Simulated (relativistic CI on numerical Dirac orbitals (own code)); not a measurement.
# Energy levels of Fr⁷⁹⁺

Method of calculation: Dirac-Coulomb-Breit CI, orbitals from a KLI potential per configuration, QED by a radiative potential, unscaled Slater integrals (own radial code, finite nucleus).

Configuration list (outside the closed core 1s2): 2s²2p⁴, 2s2p⁵, 2p⁶, 2s²2p³3s, 2p⁵3s, 2s²2p³3p, 2p⁵3p, 2s²2p³3d, 2p⁵3d, 2s2p⁴3s, 2s2p⁴3p, 2s2p⁴3d, 2s²2p³4s, 2s²2p³4p, 2s²2p³4d, 2s²2p³4f. Levels of other configurations are missing.

The lowest level is 2s²2p⁴ ³P2, with 67 % of that term; Hund's rules for 2s²2p⁴ give ³P with J = 2, in agreement.

```csv
No.,Configuration,Term,J,E (eV),%,Landé g,Lifetime (s)
1,2s²2p⁴,³P,2,0.0,67,1.287,
2,2s²2p⁴,¹S,0,78.4,66,,6.72e-03
3,2s²2p⁴,³P,1,3004.6,100,1.456,3.65e-12
4,2s²2p⁴,¹D,2,3022.6,67,1.107,8.22e-12
5,2s2p⁵,³P°,2,3536.0,100,1.445,1.96e-14
6,2s2p⁵,¹P°,1,3643.8,64,1.133,8.03e-15
7,2s²2p⁴,³P,0,6068.7,66,,1.15e-12
8,2s2p⁵,³P°,0,6558.3,100,,9.78e-15
9,2s2p⁵,³P°,1,6600.7,64,1.251,9.32e-15
10,2p⁶,¹S,0,7226.9,99,,4.83e-15
11,2s²2p³3s,³P°,2,11935.4,49,1.462,3.71e-15
12,2s²2p³3s,¹P°,1,11946.8,33,1.118,1.60e-15
13,2s²2p³3p,³P,1,12095.5,33,1.449,2.50e-13
14,2s²2p³3p,³D,2,12096.1,26,1.130,1.54e-13
15,2s²2p³3p,³D,3,12959.2,51,1.302,9.30e-14
16,2s²2p³3p,³P,1,12960.3,34,1.309,9.35e-14
17,2s²2p³3p,³P,2,12997.1,46,1.298,9.69e-14
18,2s²2p³3p,³P,0,13031.0,68,,5.75e-14
19,2s²2p³3d,³D°,2,13105.5,33,1.022,3.14e-15
20,2s²2p³3d,³F°,3,13114.8,27,1.045,9.56e-15
21,2s²2p³3d,³D°,1,13120.1,36,1.049,1.21e-15
22,2s²2p³3d,³P°,0,13127.1,65,,1.78e-13
23,2s²2p³3d,³F°,4,13310.4,52,1.222,1.84e-12
24,2s²2p³3d,³D°,2,13325.2,34,1.203,4.88e-16
25,2s²2p³3d,³D°,3,13343.5,49,1.201,2.17e-16
26,2s²2p³3d,³D°,1,13360.7,31,1.086,3.21e-16
27,2s²2p³3s,⁵S°,2,14924.4,55,1.564,6.95e-15
28,2s²2p³3s,³S°,1,14939.7,55,1.283,1.54e-15
29,2s²2p³3s,³D°,3,14948.2,100,1.283,5.32e-15
30,2s²2p³3s,¹D°,2,14960.0,67,1.002,1.68e-15
```

Energies count from the lowest computed level; ° marks odd parity; lifetimes are radiative, by E1, M1, E2, M2 decay to levels of this space only.

The mean weight of the leading LS term, summed over parents, in these 30 levels is 58 %, and that of the leading jj configuration (from the same eigenvectors) 100 %, so jj coupling describes them better and the LS labels are nominal.

At this charge energies of transitions that change n are usually good to better than 1 %, and those within a shell (Δn = 0) to a few per cent.

LS names give the leading component of a level, which can be under half, so a name can repeat, a term be missing and a line seem to break the LS rules.

Cost: the calculation behind this took 0.94 s (wall time) on one thread (processor not recorded).
